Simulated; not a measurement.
C₁₀H₂₄NO₃Ta⁻, that is Ta(NMe)(OiPr)3 with one electron more. The state is a doublet with charge -1. Geometry r2SCAN-D4/def2-SVP.

Cartesian coordinates in Å:
```
Ta 0.595 -0.391 -0.151
N -0.063 -1.689 -1.269
C -0.270 -2.893 -1.976
H -0.296 -2.748 -3.082
H 0.514 -3.662 -1.790
H -1.240 -3.383 -1.718
O 2.129 -0.242 1.165
C 2.387 0.487 2.320
C 1.912 -0.288 3.553
C 1.746 1.880 2.269
H 3.492 0.633 2.414
H 0.826 -0.450 3.472
H 2.138 0.249 4.492
H 2.403 -1.274 3.585
H 2.073 2.411 1.360
H 0.648 1.776 2.230
H 2.011 2.491 3.151
O -0.659 -0.442 1.410
C -2.028 -0.611 1.598
C -2.480 -2.002 1.149
C -2.829 0.485 0.889
H -2.235 -0.521 2.692
H -2.264 -2.118 0.074
H -3.558 -2.160 1.333
H -1.910 -2.775 1.690
H -2.478 1.479 1.210
H -2.672 0.408 -0.201
H -3.910 0.404 1.104
O 1.302 1.001 -1.370
C 1.000 1.524 -2.625
C -0.393 2.160 -2.634
C 1.125 0.455 -3.712
H 1.739 2.330 -2.847
H -1.152 1.381 -2.445
H -0.611 2.649 -3.600
H -0.473 2.909 -1.830
H 2.144 0.035 -3.710
H 0.423 -0.365 -3.488
H 0.912 0.867 -4.714
```

In the def2 sets Ta takes a core potential; there is no spin–orbit coupling. Single mean-field runs in def2-TZVP are fitted with def2-universal-jkfit. At PBE-D4/def2-TZVP, PBE0-D4/def2-TZVP the highest occupied level of the relaxed charge -1 doublet lies above zero (up to 1.30 eV). By energy differences, losing it releases 0.35 eV (each at its own geometry, to the charge 0 singlet, at PBE-D4/def2-TZVP). No other spin state of charge -1 was run.

Problem. Estimate the α-spin orbital energies around the gap (eV) with PBE-D4/def2-TZVP, PBE0-D4/def2-TZVP.

Solution. 
```
orbital  PBE-D4/def2-TZVP  PBE0-D4/def2-TZVP
 HOMO−5             -2.47              -3.90
 HOMO−4             -2.13              -3.57
 HOMO−3             -1.79              -3.20
 HOMO−2             -1.12              -2.25
 HOMO−1             -0.94              -2.05
   HOMO              1.30               0.26
   LUMO              3.33               4.10
 LUMO+1              3.37               4.33
 LUMO+2              3.61               4.42
 LUMO+3              3.69               4.46
 LUMO+4              3.73               4.56
 LUMO+5              4.12               5.02
 β HOMO             -0.94              -2.09
 β LUMO              2.48               3.40
```

Wall time of the runs with 39 atoms in the input: PBE-D4/def2-TZVP single point, 3.7 s; PBE0-D4/def2-TZVP single point, 3.7 s. They ran on one NVIDIA H100 GPU, with 2 threads of AMD EPYC 7R13. Launch command: `dft run in.yaml --threads 2 --pin off --events-out ev --progress --plain --max-ram 20480MiB --backend cuda --devices 0, --max-vram 18GiB`. This isn't a like-for-like benchmark. The hosts and some GPUs were shared with other jobs. The program was a development build.
